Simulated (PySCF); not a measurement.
## Magnetic susceptibility: `C=C/C([SiH3])=P\C(F)=C(F)F`, C5H6F3PSi

Geometry (Å), atoms numbered from 1 in this order:
```xyz
16

C    -1.6374   -1.7246    0.2245
C    -0.5330   -0.9774    0.2452
C    -0.5275    0.4556    0.1532
Si   -2.1125    1.4136   -0.2767
P     0.8373    1.4349    0.3854
C     2.1322    0.2099    0.8902
F     1.9442   -0.4969    2.0233
C     3.2981    0.1267    0.2589
F     3.5313    0.8109   -0.8567
F     4.3379   -0.6310    0.5730
H    -2.6195   -1.2897    0.1499
H    -1.5880   -2.7975    0.2968
H     0.4242   -1.4784    0.3336
H    -3.0795    1.2728    0.8161
H    -1.7403    2.8171   -0.4485
H    -2.6753    0.8630   -1.5122
```

Method used: PySCF 2.14.0, GIAO wB97X/MINI magnetisability, rotational g tensor and spin-rotation constants, non-relativistic, gas phase. Geometry: GFN2-xTB.

Task: How diamagnetic is it, and how anisotropic?

Result: Isotropic -1665 × 10⁻³⁰ J/T², or -100.3 × 10⁻⁶ cm³/mol; principal values -1901, -1570, -1524 × 10⁻³⁰ J/T², anisotropy 356 × 10⁻³⁰ J/T² (root of half the summed squared differences of the principal values). The susceptibility is in cgs units.

Task: Split it along the inertial axes a, b, c into diamagnetic and paramagnetic parts about the centre of mass, with the quadrupole moment.

Result: 
```tsv
axis	χ (10⁻⁶ cm³/mol)	diamagnetic (10⁻⁶ cm³/mol)	paramagnetic (10⁻⁶ cm³/mol)	summed x² of all electrons (Å²)	quadrupole Θ (D Å)
a	-93.6	-801.3	707.7	491.3	+0.89
b	-95.6	-2320.1	2224.5	133.3	+0.12
c	-111.5	-2650.1	2538.6	55.5	-1.01
```
Anisotropies 2χaa − χbb − χcc = +19.9 and 2χbb − χaa − χcc = +13.9 × 10⁻⁶ cm³/mol. Θ is traceless in Buckingham's convention.

Task: And the rotational g tensor?

Result: 
| axis | rotational constant (GHz) | g | nuclear part | electronic part |
| --- | --- | --- | --- | --- |
| a | 1.7473 | -0.0431 | 0.5378 | -0.5809 |
| b | 0.5128 | -0.0120 | 0.5238 | -0.5359 |
| c | 0.4486 | -0.0070 | 0.5280 | -0.5350 |

Asymmetric top; isotopes 12C, 19F, 1H, 31P, 28Si; no vibrational averaging.

Run time: the PySCF run behind this (16 atoms in its input) needed 15 s on one thread of Arm Neoverse V2, with a peak memory of 0.55 GiB. The host was shared with other jobs, which can slow a run.
